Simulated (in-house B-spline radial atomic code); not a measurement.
## Ionising Es⁵⁺ with different functionals

Computed with an all-electron radial atomic-structure program (B-spline basis): scalar-relativistic (spin-free X2C) Hamiltonian, Fermi nucleus of rms radius 5.85048 fm, spin-polarised at highest spin, spherical fractional occupations for the functionals, the average over the highest-spin determinants for Hartree-Fock. The ionisation energy is the difference of two self-consistent energies, [Rn] 5f8 → [Rn] 5f7, without Breit or QED terms; ε is the level of the shell that loses the electron (its least bound occupied spin orbital). There is no spin-orbit coupling in this Hamiltonian.

Hybrids are left out here: with spherical fractional occupations of an open shell their exact exchange keeps a self-interaction that integer-occupation calculations don't have.

```
           method          rung  ΔSCF (eV)  -ε(5f) (eV)
     Hartree-Fock  Hartree-Fock      70.42        72.97
         LDA VWN5           LDA      74.80        65.77
         LDA PW92           LDA      74.79        65.77
LDA exchange-only           LDA      72.55        63.59
              PBE           GGA      74.32        65.33
           PBEsol           GGA          ?            ?
             BLYP           GGA      74.11        65.11
             RPBE           GGA      74.25        65.26
             PW91           GGA          ?            ?
             BP86           GGA      74.49        65.48
             AM05           GGA      74.51        65.50
             OLYP           GGA      74.73        65.70
             TPSS      meta-GGA      73.95        64.99
             SCAN      meta-GGA      73.72        64.83
           r2SCAN      meta-GGA      73.29        64.42
            M06-L      meta-GGA      73.26        64.35
          revTPSS      meta-GGA      74.00        65.04
```

(1) What does PW91 give?

(2) What does PBEsol give?

(3) How do they compare with the NIST value?

Answers

(1) ΔSCF 74.43 eV, and -ε(5f) = 65.43 eV.

(2) ΔSCF 74.43 eV, and -ε(5f) = 65.42 eV.

(3) NIST lists 71 eV ± 2 (tabulated theory, ground level to ground level). Errors run from -0.58 to +3.80 eV; all lie within about twice that uncertainty, so the table can't rank the methods. Hartree-Fock also lacks correlation.

Cost: 17 timed runs behind this took 0.31 to 2.9 s of wall time each (median 0.35 s), on one thread (processor not recorded).
